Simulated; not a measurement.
Isolated molecules relaxed with PBE0-D4/def2-TZVP; ΔE leaves out vibrations. CCSD(T)/CBS is the MP2 limit (def2-TZVPP, def2-QZVPP) plus CCSD(T) − MP2 in def2-TZVPP, frozen cores. DFT in def2-TZVPP.

`C[SiH]1CO1` → `[SiH3]C1CO1`  (isomerisation)

```json
{"level": "BHLYP-D4", "ΔE (kJ/mol)": "143.4"}
{"level": "RPA@PBE/def2-TZVPP", "ΔE (kJ/mol)": "132.2"}
```

**Question.** What does CCSD(T)/CBS give? (Estimate.)

**Answer.** The calculation gave: +146.9 kJ/mol. The listed levels differ from it by -3.5, -14.7 kJ/mol.

**Question.** What do rigid-rotor, harmonic-oscillator terms from PBE0-D4/def2-TZVP frequencies (298.15 K, 1 bar) make of the CCSD(T)/CBS value? (An estimate is asked.)

**Answer.** The calculation gave: ΔZPE = -8.8 kJ/mol, ΔH = +137.6 kJ/mol, ΔS = -2 J/(mol·K), ΔG = +138.2 kJ/mol.

Largest T1 diagnostic among the species: 0.013.

At CCSD(T), def2-SVP lies −40.5 kJ/mol from the extrapolated value and def2-TZVPP −5.3 kJ/mol. Leaving LDA and LC-ωPBE aside and taking each functional with its dispersion term where it has one, the values, not all of them listed here, spread over 13.2 kJ/mol, from revPBE-D4 to r2SCAN-D4. LDA lies +3.6 kJ/mol from PBE without D4. In def2-TZVPP, CCSD(T) changes the Hartree–Fock value by +10.3 kJ/mol (the triples alone add +0.6 kJ/mol) and MP2 changes it by +16.5 kJ/mol.

CCSD(T)/CBS has its own doubt, a few kJ/mol and more with outer-core shells, so smaller differences from it don't rank the levels.

Wall times of runs on species here (10 atoms): revPBE-D4/def2-TZVPP single point (2 runs), 2.2 to 2.4 s each; PBE0-D4/def2-TZVPP single point (2 runs), 3.1 to 3.2 s each; PBE0-D4/def2-TZVP relaxation (2 runs), 23 to 25 s each; PBE0-D4/def2-TZVP vibrational analysis (2 runs), 2.2 to 2.3 min each. They ran on 2 to 4 threads of Arm Neoverse V2 (where recorded). Some hosts were shared, so the times are rough. The program was a development build.
